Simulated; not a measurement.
All-electron atom: Rf6+ in [Rn] 5f12.

All-electron calculation, Dirac Kohn-Sham, PBE, spin-unpolarised, spherical densities, finite nucleus; open shells fill j = l - 1/2 first; Fermi nuclear charge, rms radius 5.95 fm (estimated from 0.836 A^(1/3) + 0.57 fm). Program: a radial shooting solver on a logarithmic mesh with Libxc functionals.

Energy parts (Ry):
part                        energy
total                  -77409.6100
kinetic                102696.6304
electron-nucleus      -206610.1158
Hartree                 27709.3773
exchange-correlation    -1205.5018

Orbitals (lengths in bohr, moments of r in powers of bohr; <r^-3> diverges for s and p1/2; r(90%) holds 90 % of the orbital's charge):
orbital  occ.  eigenvalue (Ry)       <r^4>  <r^-3>   <1/r>  r(90%)  small-component weight
1s1/2       2        -11554.13   9.894e-08       -   155.8  0.0212                1.71e-01
2s1/2       2        -2271.583  0.00001250       -   40.68  0.0741                4.13e-02
2p1/2       2        -2204.735   6.793e-06       -   40.87  0.0632                4.17e-02
2p3/2       4        -1676.178  0.00001646   55710   26.31  0.0792                3.32e-02
3s1/2       2        -599.4702   0.0004451       -   14.53   0.180                1.44e-02
3p1/2       2        -567.7487   0.0003664       -   14.48   0.172                1.44e-02
3p3/2       4        -442.1405   0.0006947   14610   10.61   0.202                1.19e-02
3d3/2       4        -392.3807   0.0004255    2631   10.51   0.179                1.18e-02
3d5/2       6        -369.0486   0.0005051    1864   9.848   0.187                1.12e-02
4s1/2       2        -167.6827    0.008537       -   6.223   0.374                5.49e-03
4p1/2       2        -152.6277    0.008389       -   6.126   0.374                5.40e-03
4p3/2       4        -117.9280     0.01468    4123   4.803   0.429                4.42e-03
4d3/2       4        -94.29486     0.01437   715.7   4.633   0.429                4.20e-03
4d5/2       6        -88.29013     0.01658   490.7   4.397   0.444                3.98e-03
4f5/2       6        -57.16419     0.01467   129.7   4.169   0.432                3.63e-03
4f7/2       8        -55.45753     0.01569   119.1   4.081   0.440                3.55e-03
5s1/2       2        -44.22178      0.1331       -   2.847   0.740                1.97e-03
5p1/2       2        -37.81525      0.1503       -   2.739   0.764                1.86e-03
5p3/2       4        -28.48648      0.2650    1102   2.229   0.881                1.48e-03
5d3/2       4        -19.10854      0.3832   167.5   2.016   0.969                1.26e-03
5d5/2       6        -17.73450      0.4484   112.5   1.921    1.01                1.17e-03
6s1/2       2        -11.15339       2.648       -   1.231    1.57                5.29e-04
6p1/2       2         -9.05127       3.702       -   1.124    1.71                4.51e-04
6p3/2       4         -7.28706       6.912   201.1  0.9226    2.00                3.32e-04
5f5/2       6         -7.11003       1.422   19.09   1.490    1.34                7.47e-04
5f7/2       6         -6.86898       1.567   17.16   1.453    1.38                7.17e-04

The highest occupied level is 5f7/2 at -93.457 eV. For comparison, the ionisation energy in NIST's Atomic Spectra Database is 102 eV (theoretical). In exact Kohn-Sham theory the highest level is minus the ionisation energy, but local and semilocal functionals leave it too shallow, through self-interaction and a potential that decays too fast; potentials with the right tail come closer. The density falls to 0.001 e/bohr^3 at r = 2.85 bohr. The electron density at the nucleus is 1.719e+07 e/bohr^3.

Beside tabulated values, note that spin-unpolarised runs miss the spin-polarisation part of the exchange energy of open shells.

The calculation behind this took 0.18 s of wall time on one thread (processor not recorded).
